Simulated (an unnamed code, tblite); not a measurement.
Cost and result up the ladder for Ag(CO)(SiH3) (CH3AgOSi) (7 atoms). Charge 0, multiplicity 1. Geometry: PBE0-D4/def2-SVP.

```
atom   x (Å)   y (Å)   z (Å)
 Ag1   0.242   0.197  -0.816
  C2   0.846   0.696  -2.795
  O3   1.171   0.966  -3.838
 Si4  -0.439  -0.362   1.444
  H5  -0.591  -1.840   1.675
  H6  -1.761   0.238   1.836
  H7   0.533   0.104   2.493
```

The unnamed code on 4 threads of Arm Neoverse V2 on a shared host; xTB runs through tblite. Times are rough, summed over both states, and most runs start from the orbitals of an earlier one. PBE0-D4/def2-TZVP serves as the yardstick here, not as an exact answer. The other state is a doublet.

In the def2 sets Ag takes a core potential; there is no spin–orbit coupling. The xTB rows come from tblite.

Raw xTB energies of ions are shifted by several eV.

```json
{"level": "GFN2-xTB", "functions": "29", "vertical IE (eV)": "12.13", "difference from PBE0-D4/def2-TZVP (eV)": "3.70"}
{"level": "GFN1-xTB", "functions": "32", "vertical IE (eV)": "12.96", "difference from PBE0-D4/def2-TZVP (eV)": "4.53"}
{"level": "PBE-D4/def2-TZVP (with forces)", "functions": "157", "wall time": "3.4 s", "vertical IE (eV)": "8.54", "difference from PBE0-D4/def2-TZVP (eV)": "0.11"}
{"level": "PBE0-D4/def2-TZVP", "functions": "157", "wall time": "4.2 s", "vertical IE (eV)": "8.43", "difference from PBE0-D4/def2-TZVP (eV)": "0.00"}
{"level": "r2SCAN-D4/def2-TZVP", "functions": "157", "wall time": "7.1 s", "vertical IE (eV)": "8.48", "difference from PBE0-D4/def2-TZVP (eV)": "0.06"}
```
